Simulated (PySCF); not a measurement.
NICS in isomers of C7H9O2P.

Definitions: NICS(0) = −σiso at the ring centroid; NICS(1) = −σiso and NICS(1)zz = −σzz at ±1 Å along the ring normal z. Level: GIAO PBE0/pcSseg-1 (PySCF, non-relativistic, gas phase) on the PBE0-D3(BJ)/def2-SVP geometries, one conformer each. Atom numbers follow the mapped SMILES.

Problem. Order these rings by mean NICS(1)zz, lowest (most negative) first (ppm).
A. ring C3–C4–P6 in `[CH2:1]=[CH:2][C:3]1=[C:4]([CH3:5])[P@:6]1(=[O:7])[C:8]([CH3:9])=[O:10]`
B. ring C6–C7–C8–O9–C10 in `[CH3:1][C@@H:2]1[CH2:3][P@@:4]1(=[O:5])[c:6]1[cH:7][cH:8][o:9][cH:10]1`
C. ring C5–C6–C7–C8–C9–C10 in `[CH3:1][P@:2](=[O:3])([OH:4])[c:5]1[cH:6][cH:7][cH:8][cH:9][cH:10]1`

Solution. C (-28.6), B (-25.9), A (-11.9).

```tsv
SMILES	ring	NICS(0)	NICS(1)	NICS(1)zz	HOMA	rms pucker (Å)	ring atoms with four or more neighbours
C[P@](=O)(O)c1ccccc1	6-membered carbocycle; formal bonds all aromatic	-8.7	-11.6	-28.6	0.98	0.00	0
C[C@@H]1C[P@@]1(=O)c1ccoc1	5-membered ring with O; formal bonds all aromatic	-11.9	-10.3	-25.9	0.41	0.00	0
C=CC1=C(C)[P@]1(=O)C(C)=O	3-membered ring with P; formal bonds 1 double, 2 single	-18.9	-8.6	-11.9	–	0.00	1
```

NICS(0) gives another order. The isotropic NICS(1) gives the same order. HOMA uses Krygowski's 1993 parameters; it is left out where a ring has a four-coordinate atom, a triple bond, no multiple bond or a kind of bond without parameters. NICS(1) and NICS(1)zz are means over the two faces.

Run times: 3 timed runs behind this (PBE0/pcSseg-1 NMR shielding; inputs of 19 atoms) took 49 to 81 s of wall time each, on one thread of various Arm Neoverse processors. The hosts were shared with other jobs.
